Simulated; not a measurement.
Relaxation of C2H7ClO2Si (13 atoms, charge 0, multiplicity 1), to a largest force component of 0.02 eV/Å in at most 50 steps.

These are results of RKS PBE-D4/def2-SVP, not measurements.

```xyz
13
Properties=species:S:1:pos:R:3:forces:R:3
C -0.444 -1.765 0.556 -3.06 2.98 -0.22
C 0.279 -0.427 0.351 2.06 -4.30 0.65
O 1.527 -0.708 -0.208 0.79 1.46 1.71
O -0.374 0.421 -0.528 -3.56 -2.79 1.41
Si -0.112 2.028 -0.549 5.27 7.67 -1.33
Cl -1.740 2.949 -1.389 -2.16 0.30 -0.07
H 0.087 -2.413 1.188 1.17 -1.21 1.23
H -0.623 -2.203 -0.423 -0.15 -0.52 -0.58
H -1.471 -1.508 1.028 1.07 -0.69 -0.52
H 0.425 0.044 1.360 -0.14 0.59 -0.71
H 1.411 -1.373 -0.870 -0.17 -1.15 -1.13
H 0.028 2.553 0.874 -0.89 -0.64 0.67
H -0.794 0.413 -1.424 -0.23 -1.69 -1.11
```

Question: Where does it end, and by what steps?

Answer: The run converged. After 47 steps the energy has fallen by 3.259 eV; Cl6 moved furthest, 2.15 Å.

```
step  energy less start (eV)  largest force component (eV/Å)  accepted
   0                  0.0000                           7.666       yes
   2                 -2.7752                           1.893       yes
   4                 -3.0726                           0.300       yes
   6                 -3.0815                           0.065       yes
   8                 -3.0864                           0.069       yes
  10                 -3.0954                           0.305       yes
  12                 -3.1056                           0.180       yes
  14                 -3.1104                           0.106       yes
  16                 -3.1090                           0.198        no
  18                 -3.1150                           0.047       yes
  20                 -3.1162                           0.096       yes
  22                 -3.1176                           0.148       yes
  24                 -3.1193                           0.031       yes
  26                 -3.1234                           0.114       yes
  28                 -3.1276                           0.239       yes
  30                 -3.1399                           0.226       yes
  32                 -3.1531                           0.339       yes
  34                 -3.1689                           0.249       yes
  36                 -3.1711                           0.084       yes
  38                 -3.1757                           0.089       yes
  40                 -3.1904                           0.631       yes
  42                 -3.2460                           0.634       yes
  44                 -3.2574                           0.148       yes
  46                 -3.2587                           0.028       yes
  47                 -3.2588                           0.019       yes
```

```xyz
13
Properties=species:S:1:pos:R:3
C -0.672 -1.369 0.481
C 0.454 -0.382 0.245
O 1.709 -0.943 0.160
O 0.159 0.405 -0.989
Si -0.628 2.276 -1.034
Cl -2.243 1.820 0.372
H -0.488 -1.932 1.416
H -0.734 -2.102 -0.355
H -1.637 -0.832 0.564
H 0.490 0.415 1.013
H 1.641 -1.803 -0.299
H 0.406 2.618 0.066
H -0.257 -0.160 -1.673
```

Run time: 62 s on 2 threads of AMD EPYC 9R45 96-Core Processor (Zen 5) (shared host), peak memory 0.21 GiB.
